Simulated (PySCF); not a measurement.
## Curvature of the energy in the electron number along the 6p block, charge +2

Calculated with PySCF 2.14, in aug-cc-pVDZ-PP with ECP60MDF, ECP: one orbital is emptied in steps, and each cell gives the departure of E from the straight line at half an electron, in eV (from a cubic fit). The exact functional gives zero.

```csv
species,orbital,LDA,PBE,r2SCAN,PBE0,BHandHLYP,LC-wPBE,wB97X,UHF
Tl(2+),6s alpha,-1.15,-1.15,-1.04,-0.84,-0.57,-0.14,-0.22,0.05
Bi(2+),6p alpha,-1.04,-1.01,-0.92,-0.73,-0.51,-0.08,-0.19,0.06
Po(2+),6p alpha,-1.11,-1.07,-0.98,-0.78,-0.53,-0.11,-0.21,0.08
At(2+),6p alpha,-1.17,-1.14,-1.05,-0.83,-0.55,-0.14,-0.23,0.10
Rn(2+),6p beta,-1.17,-1.13,-1.01,-0.82,-0.56,-0.13,-0.31,0.13
```

**Question.** Estimate the missing row, Pb(2+).

**Answer.** The calculation gives LDA -1.20; PBE -1.19; r2SCAN -1.07; PBE0 -0.86; BHandHLYP -0.58; LC-wPBE -0.16; wB97X -0.26; UHF 0.08.

**Question.** How does the mean departure depend on the functional?

**Answer.** LDA -1.14 eV; PBE -1.12 eV; r2SCAN -1.01 eV; PBE0 -0.81 eV; BHandHLYP -0.55 eV; LC-wPBE -0.13 eV; wB97X -0.24 eV; UHF 0.08 eV. Semilocal functionals are convex (delocalisation error), Hartree-Fock is concave or straight, and exact exchange removes curvature roughly in proportion to its share, so among the functionals the range-separated hybrids usually come closest to zero.

No spin-orbit coupling is included.

Run times: 40 of the runs behind this (PySCF) took 0.06 to 5.6 s of wall time each (median 2.6 s), on one thread of various Arm Neoverse and Intel Xeon processors. The hosts were shared, so the times are rough.
